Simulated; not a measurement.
Coherent X-ray form factor from a spherical all-electron density. All-electron calculation, scalar-relativistic Kohn-Sham, PBE, spin-unpolarised, spherical densities, finite nucleus; Fermi nuclear charge, rms radius of each element as measured or else 0.836 A^(1/3) + 0.57 fm. Program: a radial shooting solver on a logarithmic mesh with Libxc functionals.

sin(theta)/lambda (1/angstrom)  f0 (electrons)
0.05                                    79.375
0.1                                     77.588
0.15                                    74.868
0.2                                     71.523
0.25                                    67.856
0.3                                     64.119
0.4                                     57.056
0.5                                     50.963
0.6                                     45.867
0.8                                     37.932
1                                       31.842
1.25                                    25.777
1.5                                     21.194
2                                       15.839

The species is in the configuration that NIST lists as its ground one. Which atom or ion scatters so?

Answer. The astatine ion At5+, [Hg]. Extrapolating in s^2 from the first two rows gives f0(0) = 80.0, near the electron count 80; among species with that count, the fall with angle is slower the higher Z, and the table is that of Z = 85; from so few rows the species is fixed only to a neighbour or two.

Run time: the calculation behind this took 3.9 s of wall time on one thread (processor not recorded).
